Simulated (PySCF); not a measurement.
**Zn2BHCl2O3**

Zn2BHCl2O3 is a molecule, neutral, singlet. The structure, one conformer, was relaxed in the gas phase by PBE0-D3(BJ)/def2-SVP. No frequency run checks that it is a minimum.

SMILES: [OH][Zn][O][Zn][O]B(Cl)Cl

Coordinates in Å:
```
O1      4.183   -1.497    0.338
Zn2     2.641   -0.815   -0.191
O3      1.189   -0.128   -0.901
Zn4    -0.377    0.197   -0.201
O5     -1.920    0.442    0.769
B6     -2.886    0.923    0.029
Cl7    -2.524    1.237   -1.731
Cl8    -4.506    1.291    0.598
H9      4.243   -1.671    1.282
```

Shieldings: GIAO PBE0/pcSseg-1. Shifts are against computed references at the same level: H TMS (σ 31.27 ppm). Core levels by delta-SCF with SCAN, pcX-2 on the ionised atom and pcseg-1 elsewhere, spin-free X2C (2p3/2 is the spin-free 2p value less a third of a first-order spin-orbit splitting); from the vacuum level, for chosen atoms.

Question: Give the shieldings and core levels atom by atom.

Answer: 
| atoms | bonded to | σ (ppm) | δ (ppm) | core level (eV) |
| --- | --- | --- | --- | --- |
| O1 | 1 Zn + 1 H | 371.1 | - | 1s 537.75 |
| Zn2 | 2 O | 1586.4 | - | - |
| O3 | 2 Zn | 400.6 | - | 1s 536.80 |
| Zn4 | 2 O | 1683.8 | - | - |
| O5 | 1 B + 1 Zn | 106.4 | - | 1s 538.30 |
| B6 | 2 Cl + 1 O | 70.4 | - | - |
| Cl7 | 1 B | 728.5 | - | 2p3/2 206.50 |
| Cl8 | 1 B | 802.1 | - | - |
| H9 | 1 O | 31.46 | -0.20 | - |

Values are those of this one static structure; atoms that internal rotation interchanges would show their mean in an NMR spectrum.

Core levels of B6 are left out, their hole states being strongly spin-contaminated.

Question: Which of O1, O3, O5 holds its core electrons tightest, and by how much against the loosest?

Answer: O5 (bonded to 1 B + 1 Zn), by 1.50 eV over O3 (bonded to 2 Zn).

Question: By CAM-B3LYP/def2-SVPD (TDDFT singlets, Tamm-Dancoff triplets, ionisation by delta-SCF), where does absorption start, and what does vertical ionisation take?

Answer: The lowest singlet lies at 5.11 eV (f 0.006), the strongest of the first 6 at 6.80 eV (f 0.125), the lowest triplet at 4.72 eV; vertical ionisation takes 10.57 eV.

The 3 runs behind this took 9 min in all, one thread each of Arm Neoverse V1 on a shared host, launched as `OMP_NUM_THREADS=1 python cluster_run.py task.json out`.
